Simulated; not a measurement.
**Redistribution: C2H3Cl + C2H2FI → C2H3I + C2H2ClF**

Species: C2H3Cl `C=CCl`, singlet; C2H2FI `C=C(F)I`, singlet; C2H3I (vinyl iodide) `C=CI`, singlet; C2H2ClF (fluorochloroethylene) `C=C(F)Cl`, singlet. The partners trade Cl for I; both sit on C, so the bond types are kept.

Shapes, held fixed at every level: PBE0-D4/def2-TZVP. Programs: an electronic-structure code. The zero-point and thermal change to 298 K, harmonic and unscaled (PBE0-D4/def2-TZVP), is -0.2 kJ/mol.

(1) Estimate ΔH(298 K) of this reaction.

## Answers

(1) The highest level, CCSD(T)/def2-TZVPP, gives ΔH(298 K) = -6.7 kJ/mol; the levels span -11.9 to -5.8. The column of differences is taken from that level and isn't an error. No measured value is set beside it here. For atoms past krypton def2 sets carry core potentials with scalar relativity. Outer-core shells of I are correlated in most correlated rows, in sets that cover them unevenly.

| level | kind | ΔH(298 K) (kJ/mol) | less CCSD(T)/def2-TZVPP |
| --- | --- | --- | --- |
| HF/def2-SVP | Hartree–Fock | -11.9 | -5.2 |
| HF/def2-TZVPP | Hartree–Fock | -8.3 | -1.6 |
| BHLYP-D4/def2-TZVPP | global hybrid | -6.0 | +0.7 |
| PBE0-D4/def2-TZVPP | global hybrid | -6.1 | +0.6 |
| wB97M-V/def2-TZVPP | range-separated hybrid | -5.8 | +0.9 |
| CCSD(T)/def2-SVP | coupled cluster or CI | -10.1 | -3.4 |
| CCSD/def2-TZVPP | coupled cluster or CI | -7.0 | -0.3 |
| CCSD(T)/def2-TZVPP | coupled cluster or CI | -6.7 | 0.0 |

Timing: 24 timed runs behind this (inputs of 6 atoms) took 0.35 to 73 s of wall time each (median 3.8 s), on 2 to 4 threads of Arm Neoverse V1 or Intel Xeon Platinum 8488C (where recorded). Among them: PBE0-D4/def2-TZVPP single point (4 runs), 0.6 to 3.2 s each; PBE0-D4/def2-TZVP vibrational analysis (4 runs), 15 to 73 s each. The times give a sense of scale, and aren't a controlled comparison. Some hosts were shared with other jobs. The program was a development build.
